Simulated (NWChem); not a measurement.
Species: Al₂N₂H₄F₄; SMILES of its parts [F][Al]([F])[NH2].[Al]([F])([F])[NH2]

```xyz
12

Al     0.0000     1.3850     0.0000
Al     0.0000    -1.3850     0.0000
N      0.0000     0.0000     1.3538
H     -0.8200     0.0000     1.9637
H      0.8200     0.0000     1.9637
F      1.4483     2.2072     0.0000
F     -1.4483     2.2072     0.0000
N      0.0000     0.0000    -1.3538
H     -0.8200     0.0000    -1.9637
H      0.8200     0.0000    -1.9637
F      1.4483    -2.2072     0.0000
F     -1.4483    -2.2072     0.0000
```
Atoms are numbered in this order, from 1.

Results from NWChem. Medium grid unless said otherwise, to which SCAN and Minnesota functionals are sensitive. All runs use the structure optimised with PBE0/def2-SVP. Hybrids' shares of exact exchange are those that their runs print; pure functionals count as 0. The functionals differ in more than this share.

```
row             share of exact exchange  orbital gap (eV)
--------------  -----------------------  ----------------
PBE/def2-SVP                       0.00              7.05
B97-D/def2-SVP                     0.00              7.30
TPSSh/def2-SVP                     0.10              8.46
B3LYP/def2-SVP                     0.20              9.04
B97-2/def2-SVP                     0.21              9.47
M06/def2-SVP                       0.27          withheld
```

Q: Fit a straight line of the last column on the one before it, predict the withheld value, and compare with the run.

A: 
1. Means of the 5 shown rows: x = 0.102, y = 8.264. Slope Σ(x − x̄)(y − ȳ)/Σ(x − x̄)² = 0.4281/0.04208 = 10.17; intercept 7.227.
2. The shown rows scatter about the line by 0.170 (root mean square); the largest residual is -0.22, at B3LYP/def2-SVP.
3. At x = 0.27 (M06/def2-SVP; beyond the shown range) the line gives 9.97.
4. The run gives 9.69, -0.28 from the line, 1.7 times the scatter.
